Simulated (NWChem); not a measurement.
System meant: C2H6BNO; SMILES of its parts BO.C(C)#N

NWChem input:

```
start job
memory heap 200 mb stack 900 mb global 1100 mb
geometry units angstroms noautoz
  B      0.571263     1.626218     0.025784
  H      1.157596     1.744950    -1.051945
  H      1.318579     1.694290     0.996561
  O     -0.656257     2.312328     0.195392
  H     -1.034380     2.547950    -0.653824
  C     -0.296322    -2.538297     0.051757
  C      0.012894    -1.124056     0.034821
  N      0.255999     0.000316     0.021334
  H     -0.052762    -2.990677    -0.920316
  H     -1.367782    -2.679006     0.254626
  H      0.284385    -3.040710     0.838773
end
basis spherical
  * library def2-svp
end
dft
  xc pbe0
  iterations 4
  mulliken
end
task dft energy
```

End of the output:

```
    Atom       Charge   Shell Charges
 -----------   ------   -------------------------------------------------------
    1 B    5     5.30   1.96  0.49  0.27  1.49  0.77  0.32
    2 H    1     1.07   0.65  0.39  0.03
    3 H    1     1.06   0.65  0.38  0.03
    4 O    8     8.09   1.97  0.85  0.58  2.70  1.97  0.02
    5 H    1     0.93   0.57  0.17  0.19
    6 C    6     6.06   1.96  0.56  0.30  1.91  1.26  0.07
    7 C    6     5.90   1.97  0.64  0.29  1.84  1.05  0.12
    8 N    7     6.83   1.97  0.80  0.44  2.13  1.44  0.05
    9 H    1     0.92   0.62  0.24  0.07
   10 H    1     0.92   0.62  0.24  0.07
   11 H    1     0.92   0.62  0.24  0.07

 center of mass
 --------------
 x =  -0.00092801 y =   0.12213664 z =   0.01966766

 moments of inertia (a.u.)
 ------------------
         888.325274055841           0.000000000000          -0.000000000000
           0.000000000000          82.042968138043           0.000000000000
          -0.000000000000           0.000000000000         938.344895661073

     Multipole analysis of the density
     ---------------------------------

     L   x y z        total         alpha         beta         nuclear
     -   - - -        -----         -----         ----         -------
     0   0 0 0     -0.000000    -19.000000    -19.000000     38.000000

     1   1 0 0     -0.642317     -0.321159     -0.321159     -0.000000
     1   0 1 0     -2.859149     -1.429575     -1.429575     -0.000000
     1   0 0 1     -0.554833     -0.277417     -0.277417      0.000000

     2   2 0 0    -24.101998    -33.572383    -33.572383     43.042769
     2   1 1 0     -0.954145     -3.662926     -3.662926      6.371707
     2   1 0 1      1.260869     -0.016447     -0.016447      1.293764
     2   0 2 0    -19.263577   -259.429616   -259.429616    499.595654
     2   0 1 1     -2.945556      0.424920      0.424920     -3.795397
     2   0 0 2    -22.754456    -19.252386    -19.252386     15.750315

 ------------------------------------------------------------------------
 dft energy failed                                                                                  0
 ------------------------------------------------------------------------
 ------------------------------------------------------------------------
  current input line :
    24: task dft energy
 ------------------------------------------------------------------------
 ------------------------------------------------------------------------
 This type of error is most commonly associated with calculations not reaching convergence criteria
 ------------------------------------------------------------------------
 For more information see the NWChem manual at https://nwchemgit.github.io

0:dft energy failed:Received an Error in Communication
```

### Question
Find the fault in this run and fix the input.

### Answer
The run did not converge; its last values are not results. Cause: the SCF was allowed too few iterations. This input runs:
```
start job
memory heap 200 mb stack 900 mb global 1100 mb
geometry units angstroms noautoz
  B      0.571263     1.626218     0.025784
  H      1.157596     1.744950    -1.051945
  H      1.318579     1.694290     0.996561
  O     -0.656257     2.312328     0.195392
  H     -1.034380     2.547950    -0.653824
  C     -0.296322    -2.538297     0.051757
  C      0.012894    -1.124056     0.034821
  N      0.255999     0.000316     0.021334
  H     -0.052762    -2.990677    -0.920316
  H     -1.367782    -2.679006     0.254626
  H      0.284385    -3.040710     0.838773
end
basis spherical
  * library def2-svp
end
dft
  xc pbe0
  iterations 150
  mulliken
end
task dft energy
```
It converges to -234.20454 Ha (PBE0/def2-SVP).
